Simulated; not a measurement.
Reactions of CH$_{5}$AlOSe (`C[Se][AlH][OH]`).

Program: an electronic-structure code. Geometries: PBE0-D4/def2-TZVP. ΔE: electronic, gas phase. CBS: MP2 limit from def2 TZ/QZ plus the TZ coupled-cluster correction, frozen cores. This one scheme is used for every species. Functionals use def2-TZVPP. B3LYP here is the variant with VWN-RPA as its local correlation; programs differ in this. def2 core potentials past Kr. For In, Se outer-core shells are correlated without core-valence functions, which leaves a few kJ/mol of doubt a bond. Scalar relativity is left out up to krypton. Each species was taken in one conformer, which may not be the lowest. Close contacts that the SMILES don't draw, and that count in the energies: Se···Al 2.72 Å in `[OH][AlH][CH2][SeH]`.

| reaction | B3LYP-D4 (kJ/mol) | B2PLYP (kJ/mol) | HF/CBS(def2) (kJ/mol) | ωB97M-V (kJ/mol) |
| --- | --- | --- | --- | --- |
| `C[Se][AlH][OH]` + HCl → `[OH][AlH][Cl]` + `C[SeH]` | -54 | -57 | -68 | -55 |
| `C[Se][AlH][OH]` + CH₃NH₂ → `C[NH][AlH][OH]` + `C[SeH]` | 23 | 23 | 24 | 25 |
| `C[Se][AlH][OH]` + `CO[SiH](Cl)OC` → `CO[Si](Cl)(OC)[Se]C` + `[OH][AlH2]` | 46 | 56 | 69 | 47 |
| `C[Se][AlH][OH]` → `[OH][AlH][CH2][SeH]` | 104 | 106 | 119 | 101 |
| `C[Se][AlH][OH]` + `[F][InH][F]` → `C[Se][In]([F])[F]` + `[OH][AlH2]` | 17 | 19 | 18 | 24 |
| `C[Se][AlH][OH]` → `[CH3][Al]([OH])[SeH]` | -58 | -59 | -56 | -61 |
| `C[Se][AlH][OH]` + H–F → `C[Se][AlH][F]` + H₂O | -49 | -49 | -54 | -48 |

Give the CCSD(T)/CBS values in the same order. (Best estimate.)

The calculation gave: -50, 29, 49, 104, 19, -59, -48 kJ/mol.

Largest T1 diagnostic: 0.017, for `[F][InH][F]`.

Wall-clock times of runs on species here (2 to 17 atoms): PBE0-D4/def2-TZVPP single point (16 runs), 0.15 to 19 s each on 2 to 4 threads, plus one NVIDIA H100 GPU for 2 of the runs; PBE0-D4/def2-TZVP vibrational analysis (13 runs), 0.8 s to 2.2 min each on 2 to 4 threads. They ran on various AMD EPYC and Arm Neoverse processors (where recorded). Some hosts and some GPUs were shared, so the times are rough. The program was a development build.
